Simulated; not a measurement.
Two structures of CH$_{6}$BrNSi, singlet, reached by relaxing down either side of one saddle point (PBE0-D4/def2-TZVP). Energies are electronic, without zero-point energy. Basis: def2-TZVPP and def2-QZVPP; cores frozen in the correlated methods. Filled d shells of the heavier atoms are correlated. The def2 sets are not built for correlating such inner shells, so the correlated values are less sure here. Extrapolation: Hartree–Fock as exp(−7.88 √X), correlation as X^−2.97. First:

```json
{"atom": "Si1", "x (Å)": "0.3473", "y (Å)": "0.4857", "z (Å)": "0.1998"}
{"atom": "Br2", "x (Å)": "2.5670", "y (Å)": "0.0999", "z (Å)": "0.1237"}
{"atom": "N3", "x (Å)": "-0.3231", "y (Å)": "0.9456", "z (Å)": "-1.3001"}
{"atom": "H4", "x (Å)": "-0.4085", "y (Å)": "0.2642", "z (Å)": "-2.0384"}
{"atom": "H5", "x (Å)": "0.1981", "y (Å)": "1.6320", "z (Å)": "1.1244"}
{"atom": "C6", "x (Å)": "-0.4470", "y (Å)": "-1.0778", "z (Å)": "0.8007"}
{"atom": "H7", "x (Å)": "-0.1078", "y (Å)": "1.8540", "z (Å)": "-1.6801"}
{"atom": "H8", "x (Å)": "-0.0139", "y (Å)": "-1.3852", "z (Å)": "1.7542"}
{"atom": "H9", "x (Å)": "-0.2902", "y (Å)": "-1.8887", "z (Å)": "0.0851"}
{"atom": "H10", "x (Å)": "-1.5217", "y (Å)": "-0.9298", "z (Å)": "0.9306"}
```

Second:

Si1  (-0.555, 0.710, 0.291)
Br2  (1.858, -1.323, -1.754)
N3  (0.178, 1.122, -1.097)
H4  (0.845, 0.359, -1.514)
H5  (-1.464, 1.709, 0.891)
C6  (-0.278, -0.903, 1.081)
H7  (0.080, 1.990, -1.600)
H8  (0.125, -0.764, 2.089)
H9  (0.434, -1.452, 0.448)
H10  (-1.223, -1.447, 1.166)
(Å)

**Question.** Which bonds change from the first to the second?

**Answer.** CH₆BrNSi ([CH3][SiH]([NH2])[Br]) → CH₆NSi ([CH3][SiH][NH2]) + Br; bonds broken: Si1–Br2.

**Question.** Give the saddle point's structure and its height above each. (Judge from chemistry; the value comes from the calculation.)

**Answer.** By the calculation: 62.55 kcal/mol above the first and -0.14 kcal/mol above the second (CCSD(T) at an estimated basis limit (MP2 extrapolated from triple and quadruple zeta, plus CCSD(T) − MP2 in triple zeta)).
Si1  (-0.517, 0.648, 0.222)
Br2  (2.088, -1.167, -1.335)
N3  (0.144, 1.154, -1.178)
H4  (0.886, 0.494, -1.570)
H5  (-1.414, 1.644, 0.846)
C6  (-0.346, -0.971, 1.032)
H7  (-0.007, 2.051, -1.614)
H8  (0.495, -0.920, 1.732)
H9  (-0.070, -1.717, 0.281)
H10  (-1.259, -1.216, 1.583)
(Å)

The search had been set up for a 1,2-elimination (forming Br2–H4, breaking Si1–Br2, N3–H4); from that guess it ended on this step instead.

The T1 diagnostic stays at or below 0.013.

Labels in which every atom is bracketed show which atoms are joined, not bond orders.

For scale, one of the runs: CCSD(T)/def2-TZVPP, 236 basis functions, launched by `dft run in.yaml --threads 8 --pin off --events-out ev --progress --plain --max-ram 19148MiB`. Time: 77 s of wall clock on 8 CPU threads of an Arm Neoverse V1; the host was shared. Peak host memory: 4.3 GiB.
